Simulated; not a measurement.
Results of a calculation; reference values are marked as such.
All-electron atom: the mercury ion Hg+ in [Xe] 4f14 5d10 6s1.

Level of theory: Dirac Kohn-Sham, PBE, spin-unpolarised, spherical densities, point nucleus (a radial shooting solver on a logarithmic mesh with Libxc functionals).

Energy parts (Ry):
total: -39323.5220
kinetic: 45388.3065
electron-nucleus: -99181.8328
Hartree: 15216.9824
exchange-correlation: -746.9781

Orbitals (lengths in bohr, moments of r in powers of bohr; <r^-3> diverges for s and p1/2):
| orbital | occ. | eigenvalue (Ry) | <r> | <1/r> | <r^-3> | <r^2> |
|---|---|---|---|---|---|---|
| 1s1/2 | 2 | -6104.600 | 0.01658 | 97.68 | - | 0.0003806 |
| 2s1/2 | 2 | -1081.552 | 0.06923 | 24.05 | - | 0.005737 |
| 2p1/2 | 2 | -1037.516 | 0.05692 | 23.99 | - | 0.004054 |
| 2p3/2 | 4 | -894.3344 | 0.06560 | 19.41 | 21440 | 0.005240 |
| 3s1/2 | 2 | -257.1295 | 0.1801 | 8.822 | - | 0.03723 |
| 3p1/2 | 2 | -237.3411 | 0.1704 | 8.730 | - | 0.03392 |
| 3p3/2 | 4 | -205.6253 | 0.1863 | 7.537 | 5010 | 0.04031 |
| 3d3/2 | 4 | -172.9517 | 0.1621 | 7.435 | 876.3 | 0.03086 |
| 3d5/2 | 6 | -166.1579 | 0.1670 | 7.165 | 723.1 | 0.03260 |
| 4s1/2 | 2 | -57.05115 | 0.3990 | 3.736 | - | 0.1799 |
| 4p1/2 | 2 | -48.57382 | 0.4011 | 3.625 | - | 0.1833 |
| 4p3/2 | 4 | -40.91600 | 0.4353 | 3.212 | 1214 | 0.2154 |
| 4d3/2 | 4 | -27.08521 | 0.4425 | 3.011 | 191.1 | 0.2264 |
| 4d5/2 | 6 | -25.65789 | 0.4536 | 2.916 | 154.1 | 0.2377 |
| 5s1/2 | 2 | -9.33047 | 0.9026 | 1.523 | - | 0.9142 |
| 4f5/2 | 6 | -7.86261 | 0.4793 | 2.553 | 32.69 | 0.2773 |
| 4f7/2 | 8 | -7.55449 | 0.4860 | 2.516 | 31.03 | 0.2852 |
| 5p1/2 | 2 | -6.53819 | 0.9725 | 1.396 | - | 1.069 |
| 5p3/2 | 4 | -5.19712 | 1.069 | 1.243 | 208.3 | 1.294 |
| 5d3/2 | 4 | -1.46908 | 1.436 | 0.9199 | 19.11 | 2.433 |
| 5d5/2 | 6 | -1.33142 | 1.497 | 0.8808 | 14.76 | 2.652 |
| 6s1/2 | 1 | -1.08185 | 2.512 | 0.5074 | - | 7.157 |
| 6p1/2 | 0 | -0.61398 | 3.193 | 0.3943 | - | 11.68 |
| 6p3/2 | 0 | -0.52537 | 3.563 | 0.3496 | 13.39 | 14.49 |

The highest occupied level is 6s1/2 at -14.719 eV. The density falls to 0.001 e/bohr^3 at r = 3.90 bohr. Summed over all electrons, <r^2> = 50.47 bohr^2, which gives a Langevin (diamagnetic) susceptibility term of -40 x 10^-6 cm^3/mol.

Timing: the run behind this took 0.22 s of wall time on one thread (processor not recorded).
